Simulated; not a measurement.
`O/C=[N]/[ZnH]` + `[OH][InH2]` → `[OH][InH][ZnH]` + `N=CO`  (formal exchange of groups at a Zn–N bond)

Gas-phase electronic energies from the program, PBE0-D4/def2-TZVP geometries. CBS: MP2 limit from def2 TZ/QZ plus the TZ coupled-cluster correction, frozen cores. This one scheme is used for every species. Functionals use def2-TZVPP. Elements past krypton have def2 core potentials. For In outer-core shells are correlated without core-valence functions, which leaves a few kJ/mol of doubt a bond. Scalar relativity is left out up to krypton. One conformer a species, not always the lowest.

`O/C=[N]/[ZnH]`:

Cartesian coordinates in Å:
```
O -1.086 1.759 -0.161
C -0.638 0.494 -0.311
N 0.353 0.039 0.297
Zn 1.181 -1.578 0.309
H -0.490 2.175 0.480
H -1.289 -0.013 -1.033
H 1.969 -2.875 0.419
```

`[OH][InH2]`:

Cartesian coordinates in Å:
```
O 1.072 -0.474 -0.760
In -0.463 -0.019 0.423
H 1.351 0.253 -1.320
H -1.045 1.586 0.262
H -0.916 -1.345 1.395
```

`[OH][InH][ZnH]`:

```xyz
6

O     0.127   -0.023   -1.873
In   -0.665   -0.133   -0.032
Zn    1.158    0.276    1.757
H    -0.516   -0.170   -2.570
H    -2.367   -0.475   -0.117
H     2.263    0.525    2.834
```

`N=CO`:

Z-matrix (Å, degrees):
```
C
O 1 1.336
N 1 1.258 2 122.1
H 1 1.092 2 110.5 3 -180.0
H 2 0.968 1 106.6 3 -0.0
H 3 1.014 1 111.3 2 180.0
```

CCSD(T)/CBS gives -10.8 kcal/mol.

Another level gave -12.9 kcal/mol. Which?
A. CAM-B3LYP/def2-TZVPP
B. PBE/def2-TZVPP
C. LC-ωPBE/def2-TZVPP
D. HF/def2-TZVPP

D. HF/def2-TZVPP -12.9, LC-ωPBE -8.2, PBE -11.1, CAM-B3LYP -9.5 kcal/mol.

Largest T1 diagnostic among the species: 0.017.

From BLYP to BHLYP (50 % exact exchange), in def2-TZVPP and without D4, ΔE moves by −1.1 kcal/mol. Leaving LDA and LC-ωPBE aside and taking each functional with its dispersion term where it has one, the values, not all of them listed here, spread over 3.7 kcal/mol, from BHLYP-D4 to B97M-V. LDA lies +2.6 kcal/mol from PBE without D4.

Wall times of runs on species here (5 to 7 atoms): LC-wPBE/def2-TZVPP single point (4 runs), 0.9 to 1.9 s each on 2 to 4 threads; BHLYP-D4/def2-TZVPP single point (4 runs), 0.9 to 2.2 s each on 2 to 4 threads; CCSD(T)/def2-TZVPP single point (2 runs), 8 to 9 s each on 2 threads; PBE0-D4/def2-TZVP vibrational analysis (4 runs), 23 to 69 s each on 2 to 4 threads. They ran on various AMD EPYC, Arm Neoverse and Intel Xeon processors. The hosts were shared, so the times are rough. The program was a development build.
